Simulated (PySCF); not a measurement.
Level of theory: B3LYP-D3(BJ)/def2-TZVP // BP86-D3(BJ)/def2-SVP in PySCF. All species are isolated molecules in the gas phase. One relaxed conformer stands for a flexible species; it need not be the lowest. B3LYP has the VWN-RPA correlation part, as in Gaussian. 

Reference species: [Mo(CO)5(H2S)] (neutral, multiplicity 1).

- HOMO–LUMO gap = 4.11 eV
- LUMO = -2.39 eV
- HOMO = -6.50 eV

Changed species: [Mo(CO)5(CNCH3)] (L = CNCH3; the reference has L = H2S).

**Question.** Predict the effect on the HOMO–LUMO gap, LUMO and HOMO.

**Answer.** the HOMO–LUMO gap increases by 0.54 eV, to 4.65 eV; the LUMO goes up by 0.64 eV, to -1.75 eV; the HOMO rises by 0.11 eV, to -6.39 eV.
